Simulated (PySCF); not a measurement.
**A search over the determinants of AlAt**

Unrestricted PBE0; basis Al def2-SVP, At def2-SVP with ECP60; scalar-relativistic core potentials; PySCF 2.14. Outer shells of the fragments: Al 3s2 3p1; At 5d10 6s2 6p5.

Followed along the bond (rough minima from three points):

```
2Ms+1  unpaired  ⟨S²⟩ at the start  R at minimum (Å)  Te (eV)
    1      none               0.00              2.65     0.00
    3  σ ↑, π ↑               2.00              2.61     2.47
```

Solutions found at the starting distance of 2.620 Å, counted from the lowest of them; the search is not exhaustive and high or unbound solutions are not listed, so other states can lie among these:

| 2Ms+1 | unpaired | term | E (eV) | ⟨S²⟩ | ⟨Lz²⟩ | μ (D) |
| --- | --- | --- | --- | --- | --- | --- |
| 1 | none | ¹Σ⁺ | 0.00 | 0.00 | 0.00 | -1.48 |
| 3 | σ ↑, π ↑ | ³Π | 2.46 | 2.00 | 1.00 | -1.07 |
| 1 | σ ↑, π ↓ | mixed | 2.98 | 1.01 | 1.01 | -0.39 |
| 3 | π ↑↑ | mixed | 4.23 | 2.01 | 2.01 | 4.18 |
| 3 | π ↑↑ | mixed | 4.40 | 2.01 | 2.01 | 4.16 |
| 1 | π ↑↓ | mixed | 4.42 | 1.01 | 2.01 | 4.15 |
| 3 | σ ↑↑ | ³Σ⁺ | 4.51 | 2.00 | 0.00 | -1.26 |
| 3 | σ ↑, π ↑ | ³Π | 6.12 | 2.00 | 1.00 | 3.51 |
| 1 | π ↑↓ | mixed | 6.49 | 1.00 | 2.01 | -0.10 |
| 1 | σ ↑, π ↑↓↓ | mixed | 7.37 | 2.00 | 3.01 | 4.89 |

A term symbol is given only where ⟨S²⟩ and ⟨Lz²⟩ are close to those of a pure state; real π, δ and φ orbitals otherwise mix terms. A positive dipole means Al(−)At(+).

These are scalar-relativistic numbers at best; spin–orbit coupling would shift them, the dissociation energy most. Counting both spins, an empty level lies below a filled one in some of these solutions, because spin and occupation are held.

Cost: the PySCF run behind this (2 atoms in its input) took 5.3 s (wall time) on one thread of Arm Neoverse V2. The host was shared with other jobs, which can slow a run.
